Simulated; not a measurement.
`C[SiH]1BCC1` → `CB/C=C/[SiH3]`  (isomerisation)

Isolated molecules relaxed with PBE0-D4/def2-TZVP; ΔE leaves out vibrations. CCSD(T)/CBS adds triple-zeta CCSD(T) − MP2 to the extrapolated MP2 energy (def2 sets, frozen cores). DFT in def2-TZVPP. B3LYP here is the variant with VWN-RPA as its local correlation; programs differ in this. Each species was taken in one conformer, which may not be the lowest.

`C[SiH]1BCC1`:

```xyz
14

C    -1.811   -0.027   -1.008
Si   -0.226   -0.851   -0.424
B     1.479    0.195   -0.743
C     1.285    0.756    0.712
C     0.315   -0.297    1.320
H    -2.674   -0.442   -0.479
H    -1.785    1.049   -0.823
H    -1.962   -0.184   -2.078
H    -0.337   -2.323   -0.660
H     2.369    0.393   -1.515
H     0.731    1.696    0.532
H     2.152    1.045    1.317
H    -0.415    0.085    2.035
H     0.880   -1.094    1.812
```

`CB/C=C/[SiH3]`:

Z-matrix (Å, degrees):
```
C
B 1 1.557
H 1 1.092 2 116.4
H 1 1.099 2 107.9 3 121.3
H 1 1.096 2 110.6 3 -125.0
C 2 1.553 1 124.3 3 -3.4
H 2 1.203 1 117.9 3 176.9
C 6 1.344 2 123.4 1 16.2
H 6 1.091 2 119.1 1 -167.8
Si 8 1.865 6 124.3 2 175.9
H 8 1.091 6 117.8 2 -3.2
H 10 1.488 8 110.4 6 -118.4
H 10 1.488 8 110.2 6 122.8
H 10 1.486 8 109.3 6 2.2
```

| level | ΔE (kJ/mol) | difference from CCSD(T)/CBS |
| --- | --- | --- |
| PBE-D4 | -10.4 | 13.4 |
| r2SCAN-D4 | -18.2 | 5.6 |
| PBE0-D4 | -4.7 | 19.1 |
| ωB97X-V | -12.4 | 11.4 |
| ωB97M-V | -19.0 | 4.8 |
| PBE | -12.9 | 10.9 |
| r2SCAN | -18.6 | 5.2 |
| PBE0 | -6.8 | 17.0 |
| B3LYP | -42.2 | -18.4 |
| HF/def2-TZVPP | -58.5 | -34.7 |
| SCS-MP2/def2-TZVPP | -31.0 | -7.2 |
| CCSD/def2-TZVPP | -27.1 | -3.3 |
| CCSD(T)/def2-TZVPP | -26.6 | -2.8 |
| HF/def2-QZVPP | -59.1 | -35.3 |
| MP2/def2-QZVPP | -18.8 | 5.0 |
| CCSD/CBS(def2) | -24.3 | -0.5 |
| CCSD(T)/CBS | -23.8 | 0 |

Largest T1 diagnostic among the species: 0.011.

From PBE to PBE0 (25 % exact exchange), in def2-TZVPP and without D4, ΔE moves by +6.2 kJ/mol. The D4 term adds +4.2 kJ/mol with B3LYP and +2.1 kJ/mol with PBE0; it sums over pairs of atoms, weighted by their polarisabilities, and B3LYP, whose exchange is more repulsive, gets the larger term.

CCSD(T)/CBS has its own doubt, a few kJ/mol and more with outer-core shells, so smaller differences from it don't rank the levels.

Wall times of runs on species here (14 atoms): PBE-D4/def2-TZVPP single point (2 runs), 3.6 to 4.2 s each; PBE0-D4/def2-TZVPP single point (2 runs), 4 to 6 s each; wB97X-V/def2-TZVPP single point (2 runs), 11 to 13 s each; wB97M-V/def2-TZVPP single point (2 runs), 16 to 20 s each; PBE0-D4/def2-TZVP relaxation (2 runs), 41 to 59 s each; CCSD(T)/def2-TZVPP single point (2 runs), 4.3 to 4.6 min each. They ran on 4 threads of Arm Neoverse V1. The hosts were shared, and the program was a development build.
